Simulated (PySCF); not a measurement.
Shieldings and the share of exact exchange

Molecule: SMILES O=C1OCC[SiH2]1, C$_{3}$H$_{6}$O$_{2}$Si.

Cartesian coordinates in Å; atom numbers follow the order of the lines, from 1:
```xyz
12

O     1.1383    2.5544    0.0628
C     0.5915    1.4916    0.0226
O    -0.7135    1.3589    0.3770
C    -1.3083    0.0816    0.1608
C    -0.2862   -1.0544    0.2868
Si    1.2647   -0.2662   -0.4318
H    -1.7691    0.0756   -0.8428
H    -2.1207   -0.0039    0.8965
H    -0.0993   -1.2860    1.3485
H    -0.6450   -1.9715   -0.2006
H     2.5448   -0.5819    0.2564
H     1.4039   -0.4194   -1.9090
```

GIAO shieldings (ppm, equivalent atoms averaged) in PySCF 2.14.0 with density-fitted response routines on the PBE0-D3(BJ)/def2-SVP geometry, basis pcSseg-1, gas phase, non-relativistic:

```csv
functional,exact exchange (%),σ(O3),σ(C4),σ(C5),σ(Si6)
BLYP,0,42.0,105.4,160.5,399.3
BP86,0,46.2,111.1,165.4,408.0
PBE,0,44.5,111.5,165.8,410.2
B3LYP,20,57.3,111.7,166.1,406.7
PBE0,25,63.2,118.5,172.2,418.8
mPW1PW91,25,62.8,117.5,171.3,416.2
HF,100,116.7,132.2,182.6,446.5
```

Q: Fit each shielding as a line in the percentage of exact exchange.

A: σ(O3) = 44.2 + 0.73 x (rms 1.3 ppm); σ(C4) = 109.8 + 0.23 x (rms 2.5 ppm); σ(C5) = 164.6 + 0.19 x (rms 2.3 ppm); σ(Si6) = 405.1 + 0.41 x (rms 4.2 ppm). The functionals also differ in their semilocal parts, which the line can't hold; Hartree–Fock has no correlation at all.

Q: What does the line predict for BHandHLYP (50 %), and what does the run give?

A: σ(O3): 80.7 predicted, 80.1 computed; σ(C4): 121.3 predicted, 119.7 computed; σ(C5): 174.1 predicted, 172.9 computed; σ(Si6): 425.6 predicted, 419.8 computed ppm.

Cost: 8 timed runs behind this (inputs of 12 atoms) took 6 to 19 s of wall time each (median 12 s), on one thread of Arm Neoverse V1. Of these: HF/pcSseg-1 NMR shielding, 6 s; BHandHLYP/pcSseg-1 NMR shielding, 12 s; mPW1PW91/pcSseg-1 NMR shielding, 12 s; B3LYP/pcSseg-1 NMR shielding, 12 s; PBE/pcSseg-1 NMR shielding, 18 s; BLYP/pcSseg-1 NMR shielding, 19 s. Each time covers all that its run computed. The hosts were shared with other jobs, which can slow a run.
